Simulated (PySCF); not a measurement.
C3H7NO, charge +1, doublet (typed; the unrestricted solution is spin-contaminated), at a GFN2-xTB geometry (a state made from the parent by changing its charge; the spin is typed, not shown lowest); DF-HF/def2-SVP run with PySCF.

PySCF was given this input:
```python
from pyscf import gto, scf

mol = gto.Mole()
mol.atom = '''
    C     1.68329532   -0.09113492    0.47107214
    N     0.30909104   -0.14608122    0.16349990
    C    -0.42617618   -1.34232541    0.28466214
    C    -0.34916912    0.93542627   -0.43101806
    O    -1.52597055    0.94316640   -0.61483085
    H     2.04633719    0.93710356    0.48465930
    H     1.87719781   -0.57056285    1.43783359
    H     2.28710937   -0.66123588   -0.25266241
    H    -1.47165484   -1.09054420    0.51899731
    H    -0.49417325   -1.88764987   -0.67172278
    H     0.02006589   -2.01902430    1.01297292
    H     0.33154470    1.75735509   -0.70422756
'''
mol.basis = 'def2-svp'
mol.charge = 1
mol.spin = 1
mol.verbose = 4
mol.build()

mf = scf.UHF(mol)
mf.DIIS = scf.ADIIS
mf = mf.density_fit(auxbasis='def2-universal-jkfit')
mf.kernel()
```

The log (banner, timings and long lists left out):

```
PySCF version 2.14.0

[INPUT] verbose = 4
[INPUT] num. atoms = 12
[INPUT] num. electrons = 39
[INPUT] charge = 1
[INPUT] spin (= nelec alpha-beta = 2S) = 1
[INPUT] symmetry False subgroup None
[INPUT] Mole.unit = angstrom
[INPUT] Symbol           X                Y                Z      unit          X                Y                Z       unit  Magmom
[INPUT]  1 C      1.683295320000  -0.091134920000   0.471072140000 AA    3.180967141562  -0.172220039184   0.890197329513 Bohr   0.0
[INPUT]  2 N      0.309091040000  -0.146081220000   0.163499900000 AA    0.584097413157  -0.276053497742   0.308970032394 Bohr   0.0
[INPUT]  3 C     -0.426176180000  -1.342325410000   0.284662140000 AA   -0.805356261013  -2.536627394945   0.537933482633 Bohr   0.0
[INPUT]  4 C     -0.349169120000   0.935426270000  -0.431018060000 AA   -0.659834007955   1.767699460023  -0.814506088141 Bohr   0.0
[INPUT]  5 O     -1.525970550000   0.943166400000  -0.614830850000 AA   -2.883666413652   1.782326185892  -1.161861919434 Bohr   0.0
[INPUT]  6 H      2.046337190000   0.937103560000   0.484659300000 AA    3.867016847612   1.770869078755   0.915873340723 Bohr   0.0
[INPUT]  7 H      1.877197810000  -0.570562850000   1.437833590000 AA    3.547389742533  -1.078207523351   2.717111697800 Bohr   0.0
[INPUT]  8 H      2.287109370000  -0.661235880000  -0.252662410000 AA    4.322010326227  -1.249554716936  -0.477462756873 Bohr   0.0
[INPUT]  9 H     -1.471654840000  -1.090544200000   0.518997310000 AA   -2.781024597491  -2.060829864733   0.980762775286 Bohr   0.0
[INPUT] 10 H     -0.494173250000  -1.887649870000  -0.671722780000 AA   -0.933852100586  -3.567141273371  -1.269372085831 Bohr   0.0
[INPUT] 11 H      0.020065890000  -2.019024300000   1.012972920000 AA    0.037919036546  -3.815402965842   1.914241390401 Bohr   0.0
[INPUT] 12 H      0.331544700000   1.757355090000  -0.704227560000 AA    0.626528681051   3.320919823710  -1.330797217771 Bohr   0.0

nuclear repulsion = 183.659466301356
number of shells = 51
number of NR pGTOs = 169
number of NR cGTOs = 105
basis = def2-svp
ecp = {}

******** <class 'pyscf.df.df_jk.DFUHF'> ********
method = DFUHF
initial guess = minao
damping factor = 0
level_shift factor = 0
DIIS = <class 'pyscf.scf.diis.ADIIS'>
diis_start_cycle = 1
diis_space = 8
diis_damp = 0
SCF conv_tol = 1e-09
SCF conv_tol_grad = None
SCF max_cycles = 50
direct_scf = False
number electrons alpha = 20  beta = 19
Set gradient conv threshold to 3.16228e-05
******** <class 'pyscf.df.df.DF'> ********
auxbasis = def2-universal-jkfit
init E= -247.77028630596

cycle= 1 E= -246.221468229121  delta_E= 1.55  |g|= 0.702  |ddm|= 2.31
cycle= 2 E= -246.338674335765  delta_E= -0.117  |g|= 0.623  |ddm|= 1.05
cycle= 3 E= -246.477186883318  delta_E= -0.139  |g|= 0.237  |ddm|= 0.606
cycle= 4 E= -246.489012057349  delta_E= -0.0118  |g|= 0.206  |ddm|= 0.294
cycle= 5 E= -246.504830557661  delta_E= -0.0158  |g|= 0.0678  |ddm|= 0.188
cycle= 6 E= -246.507290225753  delta_E= -0.00246  |g|= 0.0599  |ddm|= 0.0827
cycle= 7 E= -246.508890507648  delta_E= -0.0016  |g|= 0.0461  |ddm|= 0.0761
cycle= 8 E= -246.510072398805  delta_E= -0.00118  |g|= 0.0416  |ddm|= 0.0562
cycle= 9 E= -246.511009188057  delta_E= -0.000937  |g|= 0.0318  |ddm|= 0.052
cycle= 10 E= -246.511769498326  delta_E= -0.00076  |g|= 0.029  |ddm|= 0.0392
cycle= 11 E= -246.512388206906  delta_E= -0.000619  |g|= 0.0219  |ddm|= 0.0362
cycle= 12 E= -246.512887266469  delta_E= -0.000499  |g|= 0.0202  |ddm|= 0.0274
cycle= 13 E= -246.513284442991  delta_E= -0.000397  |g|= 0.0151  |ddm|= 0.0253
cycle= 14 E= -246.513595760578  delta_E= -0.000311  |g|= 0.014  |ddm|= 0.0192
cycle= 15 E= -246.513836116925  delta_E= -0.00024  |g|= 0.0105  |ddm|= 0.0177
cycle= 16 E= -246.514018946379  delta_E= -0.000183  |g|= 0.00972  |ddm|= 0.0136
cycle= 17 E= -246.514156179843  delta_E= -0.000137  |g|= 0.00738  |ddm|= 0.0124
cycle= 18 E= -246.514257901732  delta_E= -0.000102  |g|= 0.00676  |ddm|= 0.00964
cycle= 19 E= -246.514332499349  delta_E= -7.46e-05  |g|= 0.00521  |ddm|= 0.00873
cycle= 20 E= -246.514386670293  delta_E= -5.42e-05  |g|= 0.0047  |ddm|= 0.00685
cycle= 21 E= -246.514425689507  delta_E= -3.9e-05  |g|= 0.00367  |ddm|= 0.00611
cycle= 22 E= -246.514453591486  delta_E= -2.79e-05  |g|= 0.00326  |ddm|= 0.00486
cycle= 23 E= -246.514473426768  delta_E= -1.98e-05  |g|= 0.00258  |ddm|= 0.00427
cycle= 24 E= -246.514487455944  delta_E= -1.4e-05  |g|= 0.00226  |ddm|= 0.00343
cycle= 25 E= -246.514497338897  delta_E= -9.88e-06  |g|= 0.00181  |ddm|= 0.00298
cycle= 26 E= -246.514504278054  delta_E= -6.94e-06  |g|= 0.00157  |ddm|= 0.00241
cycle= 27 E= -246.514509138325  delta_E= -4.86e-06  |g|= 0.00127  |ddm|= 0.00207
cycle= 28 E= -246.514512536297  delta_E= -3.4e-06  |g|= 0.00109  |ddm|= 0.00169
cycle= 29 E= -246.514514909229  delta_E= -2.37e-06  |g|= 0.000884  |ddm|= 0.00144
cycle= 30 E= -246.514516565412  delta_E= -1.66e-06  |g|= 0.000753  |ddm|= 0.00118
cycle= 31 E= -246.514517721408  delta_E= -1.16e-06  |g|= 0.000617  |ddm|= 0.00101
cycle= 32 E= -246.514518528783  delta_E= -8.07e-07  |g|= 0.000524  |ddm|= 0.00083
cycle= 33 E= -246.514519093373  delta_E= -5.65e-07  |g|= 0.000432  |ddm|= 0.000703
cycle= 34 E= -246.514519488905  delta_E= -3.96e-07  |g|= 0.000366  |ddm|= 0.000584
cycle= 35 E= -246.51451976668  delta_E= -2.78e-07  |g|= 0.000303  |ddm|= 0.000495
cycle= 36 E= -246.514519962366  delta_E= -1.96e-07  |g|= 0.000257  |ddm|= 0.000414
cycle= 37 E= -246.514520100751  delta_E= -1.38e-07  |g|= 0.000214  |ddm|= 0.000351
cycle= 38 E= -246.514520199048  delta_E= -9.83e-08  |g|= 0.000182  |ddm|= 0.000296
cycle= 39 E= -246.51452026923  delta_E= -7.02e-08  |g|= 0.000153  |ddm|= 0.000252
cycle= 40 E= -246.514520319649  delta_E= -5.04e-08  |g|= 0.00013  |ddm|= 0.000214
cycle= 41 E= -246.514520356112  delta_E= -3.65e-08  |g|= 0.00011  |ddm|= 0.000183
cycle= 42 E= -246.514520382666  delta_E= -2.66e-08  |g|= 9.44e-05  |ddm|= 0.000157
cycle= 43 E= -246.514520402163  delta_E= -1.95e-08  |g|= 8.07e-05  |ddm|= 0.000136
cycle= 44 E= -246.514520416594  delta_E= -1.44e-08  |g|= 6.96e-05  |ddm|= 0.000117
cycle= 45 E= -246.514520427369  delta_E= -1.08e-08  |g|= 6.01e-05  |ddm|= 0.000102
cycle= 46 E= -246.514520435464  delta_E= -8.09e-09  |g|= 5.22e-05  |ddm|= 8.9e-05
cycle= 47 E= -246.514520441646  delta_E= -6.18e-09  |g|= 4.55e-05  |ddm|= 7.84e-05
cycle= 48 E= -246.514520446382  delta_E= -4.74e-09  |g|= 3.99e-05  |ddm|= 6.91e-05
cycle= 49 E= -246.514520450038  delta_E= -3.66e-09  |g|= 3.51e-05  |ddm|= 6.1e-05
cycle= 50 E= -246.514520451374  delta_E= -1.34e-09  |g|= 3.32e-05  |ddm|= 2.45e-05
SCF not converged.
SCF energy = -246.514520451374 after 50 cycles  <S^2> = 0.95397492  2S+1 = 2.1945158
```

The run did not converge; its last values are not results.
